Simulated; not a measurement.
Isoelectronic series with 11 electrons, all held in the configuration [Ne] 3s1, which need not be the ground one along the series. Calculated with a radial shooting solver on a logarithmic mesh with Libxc functionals: scalar-relativistic Kohn-Sham, PBE, spin-polarised, spherical densities, finite nucleus; open shells are filled with parallel spins first (spin-orbit coupling, left out, can overturn this in heavy ions); Fermi nuclear charge, rms radius of each element as measured or else 0.836 A^(1/3) + 0.57 fm. Total energies (hartree) and orbital eigenvalues (eV) (* marks an orbital that is empty in some or all of the ions):

ion    E (hartree)     3p up*   3s down*      3s up    2p down
W63+   -11319.3759  -6668.544  -7073.735  -7098.212  -15691.44
Os65+  -12010.9453  -7098.929  -7548.371  -7573.576  -16683.32
Pt67+  -12728.2826  -7544.155  -8042.496  -8068.429  -17708.84
Hg69+  -13472.0818  -8004.398  -8556.718  -8583.381  -18768.39
Pb71+  -14243.1743  -8479.841  -9091.738  -9119.131  -19862.40
Po73+  -15042.3796  -8970.676  -9648.275  -9676.397  -20991.29
Rn75+  -15870.5060  -9477.105  -10227.07  -10255.92  -22155.50
Ra77+  -16728.9559  -9999.326  -10829.19  -10858.78  -23355.49
Th79+  -17618.5153  -10537.56  -11455.45  -11485.76  -24591.73
U81+   -18540.4228  -11092.03  -12106.89  -12137.93  -25864.72
Pu83+  -19496.1767  -11662.96  -12784.76  -12816.54  -27174.96
Cm85+  -20487.8125  -12250.58  -13490.68  -13523.18  -28522.95
Cf87+  -21515.6439  -12855.17  -14225.30  -14258.54  -29909.29
Fm89+  -22581.8255  -13476.97  -14990.40  -15024.38  -31334.52
No91+  -23688.6246  -14116.25  -15787.87  -15822.57  -32799.20
Rf93+  -24837.3835  -14773.29  -16619.11  -16654.55  -34303.97
Sg95+  -26031.3862  -15448.38  -17486.75  -17522.93  -35849.41
Hs97+  -27272.9995  -16141.81  -18392.98  -18429.89  -37436.15
Ds99+  -28562.8846  -16853.92  -19338.92  -19376.57  -39064.97

Time and hardware: 19 timed runs behind this took 0.11 to 0.13 s of wall time each (median 0.12 s), on one thread (processor not recorded).
